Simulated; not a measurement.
Reaction (cleavage of the B–Ge bond): `O[BH][GeH2][CH2]O` + `[NH2][GaH2]` → `OB[NH][GaH2]` + `O[CH2][GeH3]`

Calculated with an electronic-structure code (gas phase, PBE0-D4/def2-TZVP geometries, no zero-point term in ΔE). CCSD(T)/CBS adds triple-zeta CCSD(T) − MP2 to the extrapolated MP2 energy (def2 sets, frozen cores). Functionals use def2-TZVPP. For Ga, Ge outer-core shells are correlated without core-valence functions, which leaves a few kJ/mol of doubt a bond. Scalar relativity is left out up to krypton. One conformer a species, not always the lowest. Close contacts that the SMILES don't draw, and that count in the energies: Ga···O 2.21 Å in `OB[NH][GaH2]`.

CCSD(T)/CBS gives -1.16 eV.

Another level gave -1.27 eV. Which?
A. MP2/def2-TZVPP
B. PBE-D4/def2-TZVPP
C. r2SCAN/def2-TZVPP
D. PBE0/def2-TZVPP

A. MP2/def2-TZVPP -1.27, r2SCAN -1.20, PBE-D4 -1.04, PBE0 -1.14 eV.

Largest T1 diagnostic among the species: 0.014.

From PBE to PBE0 (25 % exact exchange), in def2-TZVPP and without D4, ΔE moves by −0.12 eV. In def2-TZVPP, CCSD(T) changes the Hartree–Fock value by +0.12 eV (the triples alone add +0.01 eV) and MP2 changes it by +0.08 eV.

CCSD(T)/CBS has its own doubt, a few kJ/mol and more with outer-core shells, so smaller differences from it don't rank the levels.

Wall-clock times of runs on species here (6 to 12 atoms): PBE-D4/def2-TZVPP single point (4 runs), 0.4 to 3.4 s each; CCSD(T)/def2-TZVPP single point (4 runs), 2.7 s to 3.5 min each. They ran on 2 to 4 threads of various AMD EPYC, Arm Neoverse and Intel Xeon processors. The hosts were shared, so the times are rough. The program was a development build.
